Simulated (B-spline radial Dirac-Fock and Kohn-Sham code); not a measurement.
Cm⁵⁺: scattering cross sections and density moments

System: the Cm⁵⁺ ion, configuration [Rn] 5f5, inside a Watson sphere of charge -5 and radius 1.8 Å (a model of the Madelung potential; inside it an electron's potential energy is raised by 40.0 eV).

Model: relativistic Hartree-Fock (Dirac-Fock) wave functions, averaged over the configuration. Program: an atomic code on a B-spline grid.

```
Sum of ⟨r⟩                          : 44.15 bohr
Sum of ⟨r²⟩                         : 42.86 bohr²
Sum of ⟨1/r⟩                        : 848.47 per bohr
Langevin diamagnetic susceptibility : -33.9 × 10⁻⁶ cm³/mol
Lamb shielding (α²/3)Σ⟨1/r⟩         : 15060 ppm
```

Coherent scattering is the Thomson cross section weighted by f₀², without anomalous dispersion; incoherent scattering is Klein-Nishina weighted by S. The Lamb formula is the non-relativistic shielding expression. Electron correlation is left out.

```tsv
hν (keV)	coherent (b)	incoherent (b)	incoherent per electron (b)
1	5388	0.6595	0.00725
2	5068	2.247	0.0247
8.0478	2804	12.43	0.137
30	694.9	29.03	0.319
50	338.1	34.19	0.376
100	111.5	36.59	0.402
500	6.297	25.48	0.280
1000	1.674	18.96	0.208
```

Incoherent scattering overtakes coherent scattering between 100 and 500 keV.

Values without a named source are computed, but for edge energies of neutral atoms, which are taken from tables.
